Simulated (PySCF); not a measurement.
PySCF input for BrHSeZn, SMILES [Br][Zn][SeH], B3LYP/def2-TZVPD. Geometry: B3LYP-D3(BJ)/def2-SVP. The structure was generated by enumeration; whether it is a known compound was not checked. The values are those of a single conformer.

```python
import numpy as np
from pyscf import gto, scf, dft, lo
from pyscf.data import radii
from pyscf.prop.polarizability import rks as pol

mol = gto.M(
    atom='''
    Zn   -0.00812621    0.01534287   -0.00000000
    Br    0.00377796    2.27019482    0.00000000
    Se   -0.03904718   -2.28251574    0.00000000
    H     1.43916162   -2.31156939    0.00000000
    ''',
    basis='def2-TZVPD',
    charge=0,
    spin=0,
    symmetry=True,
    max_memory=1600,
    verbose=4,
)
mf = dft.RKS(mol, xc='b3lyp').density_fit(auxbasis='def2-universal-jkfit')
mf.grids.level = 3
mf.conv_tol = 1e-10
mf.max_cycle = 100
mf.kernel()
mf.analyze()

# [left out here: the lines that compute and print the populations, bond orders and multipoles]
```

Log of the run:

```
PySCF version 2.14.0

[INPUT] verbose = 4
[INPUT] num. atoms = 4
[INPUT] num. electrons = 100
[INPUT] charge = 0
[INPUT] spin (= nelec alpha-beta = 2S) = 0
[INPUT] symmetry True subgroup None
[INPUT] Mole.unit = angstrom
[INPUT] Symbol           X                Y                Z      unit          X                Y                Z       unit  Magmom
[INPUT]  1 Zn    -0.008126210000   0.015342870000   0.000000000000 AA   -0.015356311331   0.028993822265   0.000000000000 Bohr   0.0
[INPUT]  2 Br     0.003777960000   2.270194820000   0.000000000000 AA    0.007139309710   4.290046459206   0.000000000000 Bohr   0.0
[INPUT]  3 Se    -0.039047180000  -2.282515740000   0.000000000000 AA   -0.073788476137  -4.313329623609   0.000000000000 Bohr   0.0
[INPUT]  4 H      1.439161620000  -2.311569390000   0.000000000000 AA    2.719621310785  -4.368233065028   0.000000000000 Bohr   0.0

nuclear repulsion = 641.422215873348
point group symmetry = Cs
symmetry origin: [-3.77945225e-09  4.72431522e-09  0.00000000e+00]
symmetry axis x: [1.00000000e+00 9.60236446e-10 0.00000000e+00]
symmetry axis y: [-9.60236446e-10  1.00000000e+00  0.00000000e+00]
symmetry axis z: [0. 0. 1.]
num. orbitals of irrep A' = 117
num. orbitals of irrep A" = 57
number of shells = 60
number of NR pGTOs = 333
number of NR cGTOs = 174
basis = def2-TZVPD
ecp = {}


[settings echo left out]
init E= -6753.7607376883
HOMO (A") = -0.273392805484001  LUMO (A') = -0.080612547856731  gap/eV = 5.24582
cycle= 1 E= -6755.80206101053  delta_E= -2.04  |g|=  1.1  |ddm|= 1.99
HOMO (A") = -0.248388180669791  LUMO (A') = -0.101632999838279  gap/eV = 3.99341
cycle= 2 E= -6755.51750202957  delta_E= 0.285  |g|= 2.17  |ddm|= 1.91
HOMO (A") = -0.259627892211318  LUMO (A') = -0.0722047358593914  gap/eV = 5.10004
cycle= 3 E= -6755.92094537992  delta_E= -0.403  |g|= 0.141  |ddm|= 1.23
HOMO (A") = -0.261752412679755  LUMO (A') = -0.0708219097181786  gap/eV = 5.19548
cycle= 4 E= -6755.92233503451  delta_E= -0.00139  |g|= 0.0309  |ddm|= 0.0887
HOMO (A") = -0.262947777787465  LUMO (A') = -0.0707533142814016  gap/eV = 5.22988
cycle= 5 E= -6755.92241961183  delta_E= -8.46e-05  |g|= 0.00654  |ddm|= 0.0287
HOMO (A") = -0.26241741247073  LUMO (A') = -0.0705340228269451  gap/eV = 5.22141
cycle= 6 E= -6755.92242809373  delta_E= -8.48e-06  |g|= 0.00121  |ddm|= 0.00684
HOMO (A") = -0.26249155128288  LUMO (A') = -0.0705599739878231  gap/eV = 5.22272
cycle= 7 E= -6755.92242837436  delta_E= -2.81e-07  |g|= 0.000317  |ddm|= 0.00112
HOMO (A") = -0.262503368649366  LUMO (A') = -0.0705817823520265  gap/eV = 5.22245
cycle= 8 E= -6755.92242840302  delta_E= -2.87e-08  |g|= 7.66e-05  |ddm|= 0.00034
HOMO (A") = -0.262495934795367  LUMO (A') = -0.0705752810510054  gap/eV = 5.22243
cycle= 9 E= -6755.92242840401  delta_E= -9.94e-10  |g|= 2e-05  |ddm|= 0.000104
HOMO (A") = -0.262497402393475  LUMO (A') = -0.0705752748023807  gap/eV = 5.22247
cycle= 10 E= -6755.92242840412  delta_E= -1.14e-10  |g|= 4.88e-06  |ddm|= 2.4e-05
HOMO (A") = -0.262497605605692  LUMO (A') = -0.0705757470163642  gap/eV = 5.22246
cycle= 11 E= -6755.92242840412  delta_E= 7.28e-12  |g|= 1.68e-06  |ddm|= 5.19e-06
HOMO (A") = -0.26249765146855  LUMO (A') = -0.0705755947379698  gap/eV = 5.22247
Extra cycle  E= -6755.92242840411  delta_E= 5.46e-12  |g|= 2.4e-06  |ddm|= 3.21e-06
converged SCF energy = -6755.92242840411
**** SCF Summaries ****
Total Energy =                       -6755.922428404111997
Nuclear Repulsion Energy =             641.422215873348478
One-electron Energy =               -10689.260388591215815
Two-electron Energy =                 3291.915744313755113
Two-electron Coulomb Energy =         3542.050194620979710
DFT Exchange-Correlation Energy =     -250.134450307224398
HOMO-LUMO gap [eV] =                     5.222465171448156
Wave-function symmetry = A'
occupancy for each irrep:     A'   A"
                              36   14
**** MO energy ****
MO #1 (A' #1), energy= -482.851643451956 occ= 2
MO #2 (A' #2), energy= -453.903753562729 occ= 2
MO #3 (A' #3), energy= -347.326330402812 occ= 2
MO #4 (A' #4), energy= -62.4992871024114 occ= 2
MO #5 (A' #5), energy= -58.0887759104047 occ= 2
MO #6 (A' #6), energy= -56.314342669053 occ= 2
MO #7 (A' #7), energy= -56.3125768455979 occ= 2
MO #8 (A" #1), energy= -56.3125235370158 occ= 2
MO #9 (A' #8), energy= -52.1413497501152 occ= 2
MO #10 (A' #9), energy= -52.1405818436614 occ= 2
MO #11 (A" #2), energy= -52.1387212019117 occ= 2
MO #12 (A' #10), energy= -42.2755455473062 occ= 2
MO #13 (A' #11), energy= -37.2552475312422 occ= 2
MO #14 (A" #3), energy= -37.2546905588409 occ= 2
MO #15 (A' #12), energy= -37.2527477489041 occ= 2
MO #16 (A' #13), energy= -8.68941892775172 occ= 2
MO #17 (A' #14), energy= -7.82615153010263 occ= 2
MO #18 (A' #15), energy= -6.51539730817079 occ= 2
MO #19 (A' #16), energy= -6.50971701999271 occ= 2
MO #20 (A" #4), energy= -6.50955368167115 occ= 2
MO #21 (A' #17), energy= -5.7703780855222 occ= 2
MO #22 (A' #18), energy= -5.76755880817062 occ= 2
[...]
MO #157 (A' #106), energy= 4.11333282765669 occ= 0
MO #158 (A" #52), energy= 4.17643533226076 occ= 0
MO #159 (A' #107), energy= 4.1786525117305 occ= 0
MO #160 (A' #108), energy= 4.29144920917778 occ= 0
MO #161 (A" #53), energy= 4.737397163323 occ= 0
MO #162 (A' #109), energy= 4.75255595582155 occ= 0
MO #163 (A" #54), energy= 4.8780504406921 occ= 0
MO #164 (A' #110), energy= 4.89120790059997 occ= 0
MO #165 (A' #111), energy= 5.41649806379233 occ= 0
MO #166 (A" #55), energy= 6.44813024877269 occ= 0
MO #167 (A' #112), energy= 6.4481455818956 occ= 0
MO #168 (A" #56), energy= 6.45116242576386 occ= 0
MO #169 (A' #113), energy= 6.45153497990943 occ= 0
MO #170 (A' #114), energy= 6.46123441267164 occ= 0
MO #171 (A" #57), energy= 6.46172284017943 occ= 0
MO #172 (A' #115), energy= 6.49970240746638 occ= 0
MO #173 (A' #116), energy= 6.82769333044363 occ= 0
MO #174 (A' #117), energy= 7.47618820612982 occ= 0
 ** Mulliken pop on meta-lowdin orthogonal AOs  **
 ** Mulliken pop  **
pop of  0 Zn 1s           1.99998
pop of  0 Zn 2s           1.99973
pop of  0 Zn 3s           1.99923
pop of  0 Zn 4s           0.81398
pop of  0 Zn 5s           0.01222
pop of  0 Zn 6s           0.00123
pop of  0 Zn 2px          1.99997
pop of  0 Zn 2py          1.99997
pop of  0 Zn 2pz          1.99997
pop of  0 Zn 3px          1.99994
pop of  0 Zn 3py          1.99993
pop of  0 Zn 3pz          1.99994
pop of  0 Zn 4px          0.01354
pop of  0 Zn 4py          0.01511
pop of  0 Zn 4pz          0.02756
pop of  0 Zn 5px          0.00420
pop of  0 Zn 5py          0.01785
pop of  0 Zn 5pz          0.00568
pop of  0 Zn 6px          0.00090
pop of  0 Zn 6py          0.00011
pop of  0 Zn 6pz          0.00112
pop of  0 Zn 7px          0.00024
pop of  0 Zn 7py          0.00022
pop of  0 Zn 7pz          0.00024
pop of  0 Zn 3dxy         1.99630
pop of  0 Zn 3dyz         1.99761
pop of  0 Zn 3dz^2        1.99087
pop of  0 Zn 3dxz         1.99875
pop of  0 Zn 3dx2-y2      1.97393
pop of  0 Zn 4dxy         0.00138
pop of  0 Zn 4dyz         0.00211
pop of  0 Zn 4dz^2        0.00067
pop of  0 Zn 4dxz         0.00019
pop of  0 Zn 4dx2-y2      0.00141
pop of  0 Zn 5dxy         0.00164
pop of  0 Zn 5dyz         0.00217
pop of  0 Zn 5dz^2        0.00114
pop of  0 Zn 5dxz         0.00092
pop of  0 Zn 5dx2-y2      0.00127
pop of  0 Zn 6dxy         0.00040
pop of  0 Zn 6dyz         0.00039
pop of  0 Zn 6dz^2        0.00028
pop of  0 Zn 6dxz         0.00003
pop of  0 Zn 6dx2-y2      0.00048
pop of  0 Zn 4f-3         0.00000
pop of  0 Zn 4f-2         0.00000
pop of  0 Zn 4f-1         0.00000
pop of  0 Zn 4f+0         0.00000
pop of  0 Zn 4f+1         0.00000
pop of  0 Zn 4f+2         0.00000
pop of  0 Zn 4f+3         0.00000
pop of  1 Br 1s           1.99997
pop of  1 Br 2s           1.99927
pop of  1 Br 3s           1.99906
pop of  1 Br 4s           1.96582
pop of  1 Br 5s           0.00499
pop of  1 Br 6s           0.00175
pop of  1 Br 7s           0.00093
pop of  1 Br 2px          1.99998
pop of  1 Br 2py          1.99998
pop of  1 Br 2pz          1.99998
pop of  1 Br 3px          1.99977
pop of  1 Br 3py          1.99970
pop of  1 Br 3pz          1.99977
pop of  1 Br 4px          1.97059
pop of  1 Br 4py          1.66452
pop of  1 Br 4pz          1.97433
pop of  1 Br 5px          0.00301
pop of  1 Br 5py          0.00186
pop of  1 Br 5pz          0.00331
pop of  1 Br 6px          0.00032
pop of  1 Br 6py          0.00158
pop of  1 Br 6pz          0.00047
pop of  1 Br 7px          0.00010
pop of  1 Br 7py          0.00056
pop of  1 Br 7pz          0.00012
pop of  1 Br 3dxy         1.99992
pop of  1 Br 3dyz         1.99992
pop of  1 Br 3dz^2        1.99993
pop of  1 Br 3dxz         1.99994
pop of  1 Br 3dx2-y2      1.99992
pop of  1 Br 4dxy         0.00428
pop of  1 Br 4dyz         0.00477
pop of  1 Br 4dz^2        0.00270
pop of  1 Br 4dxz         0.00009
pop of  1 Br 4dx2-y2      0.00784
pop of  1 Br 5dxy         0.00143
pop of  1 Br 5dyz         0.00212
pop of  1 Br 5dz^2        0.00019
pop of  1 Br 5dxz         0.00002
pop of  1 Br 5dx2-y2      0.00052
pop of  1 Br 6dxy         0.00046
pop of  1 Br 6dyz         0.00124
pop of  1 Br 6dz^2        0.00023
pop of  1 Br 6dxz         0.00001
pop of  1 Br 6dx2-y2      0.00068
pop of  1 Br 7dxy         0.00005
pop of  1 Br 7dyz         0.00032
pop of  1 Br 7dz^2        0.00024
pop of  1 Br 7dxz         0.00000
pop of  1 Br 7dx2-y2      0.00070
pop of  1 Br 4f-3         0.00076
pop of  1 Br 4f-2         0.00001
pop of  1 Br 4f-1         0.00047
pop of  1 Br 4f+0         0.00017
pop of  1 Br 4f+1         0.00003
pop of  1 Br 4f+2         0.00028
pop of  1 Br 4f+3         0.00040
pop of  2 Se 1s           1.99997
pop of  2 Se 2s           1.99961
pop of  2 Se 3s           1.99869
pop of  2 Se 4s           1.83518
pop of  2 Se 5s           0.00486
pop of  2 Se 6s           0.00154
pop of  2 Se 7s           0.00093
pop of  2 Se 2px          1.99998
pop of  2 Se 2py          1.99998
pop of  2 Se 2pz          1.99998
pop of  2 Se 3px          1.99976
pop of  2 Se 3py          1.99978
pop of  2 Se 3pz          1.99982
pop of  2 Se 4px          1.17455
pop of  2 Se 4py          1.53169
pop of  2 Se 4pz          1.95889
pop of  2 Se 5px          0.00649
pop of  2 Se 5py          0.00251
pop of  2 Se 5pz          0.00318
pop of  2 Se 6px          0.00039
pop of  2 Se 6py          0.00238
pop of  2 Se 6pz          0.00015
pop of  2 Se 7px          0.00010
pop of  2 Se 7py          0.00047
pop of  2 Se 7pz          0.00030
pop of  2 Se 3dxy         1.99985
pop of  2 Se 3dyz         1.99988
pop of  2 Se 3dz^2        1.99987
pop of  2 Se 3dxz         1.99988
pop of  2 Se 3dx2-y2      1.99979
pop of  2 Se 4dxy         0.00350
pop of  2 Se 4dyz         0.00579
pop of  2 Se 4dz^2        0.00591
pop of  2 Se 4dxz         0.00116
pop of  2 Se 4dx2-y2      0.01389
pop of  2 Se 5dxy         0.00120
pop of  2 Se 5dyz         0.00256
pop of  2 Se 5dz^2        0.00037
pop of  2 Se 5dxz         0.00008
pop of  2 Se 5dx2-y2      0.00080
pop of  2 Se 6dxy         0.00058
pop of  2 Se 6dyz         0.00105
pop of  2 Se 6dz^2        0.00027
pop of  2 Se 6dxz         0.00001
pop of  2 Se 6dx2-y2      0.00053
pop of  2 Se 7dxy         0.00017
pop of  2 Se 7dyz         0.00020
pop of  2 Se 7dz^2        0.00018
pop of  2 Se 7dxz         0.00000
pop of  2 Se 7dx2-y2      0.00067
pop of  2 Se 4f-3         0.00039
pop of  2 Se 4f-2         0.00001
pop of  2 Se 4f-1         0.00084
pop of  2 Se 4f+0         0.00069
pop of  2 Se 4f+1         0.00051
pop of  2 Se 4f+2         0.00009
pop of  2 Se 4f+3         0.00028
pop of  3 H 1s            0.91619
pop of  3 H 2s            0.00627
pop of  3 H 3s            0.00077
pop of  3 H 2px           0.00261
pop of  3 H 2py           0.00123
pop of  3 H 2pz           0.00221
pop of  3 H 3px           0.00108
pop of  3 H 3py           0.00081
pop of  3 H 3pz           0.00050
 [note: PySCF takes these on meta-Lowdin orbitals]
 ** Mulliken atomic charges  **
charge of    0Zn =      1.11521
charge of    1Br =     -0.62138
charge of    2Se =     -0.56218
charge of    3H =      0.06834
Dipole moment(X, Y, Z, Debye):  0.39943, -1.06590,  0.00000
Mulliken charges [ 0.0697 -0.0954 -0.0915  0.1171] spin [0. 0. 0. 0.]
lowdin charges [ 0.1138 -0.0535  0.218  -0.2783] spin [0. 0. 0. 0.]
meta_lowdin charges [ 1.1152 -0.6214 -0.5622  0.0683] spin [0. 0. 0. 0.]
IAO charges [ 1.2103 -0.6674 -0.6016  0.0587] spin [0. 0. 0. 0.]
bond order Zn1-Br2: Mayer 1.079, Wiberg (Lowdin) 1.731
bond order Zn1-Se3: Mayer 1.122, Wiberg (Lowdin) 1.460
bond order Br2-Se3: Mayer 0.076, Wiberg (Lowdin) 0.247
bond order Zn1-H4: Mayer 0.034, Wiberg (Lowdin) 0.204
bond order Se3-H4: Mayer 0.982, Wiberg (Lowdin) 1.554
dipole / D [ 0.3994 -1.0659  0.    ] traceless quadrupole (Buckingham) / D A [[ 6.9264 -2.0957  0.    ]
 [-2.0957 -7.5637  0.    ]
 [ 0.      0.      0.6373]]
ESP charges [ 0.4971 -0.3033 -0.2835  0.0896]
Isotropic polarizability 80.5845829799
Polarizability anisotropy 54.1671133719
```

The calculation finished and met its thresholds.

Cost: about 40 core-seconds (a rough figure).
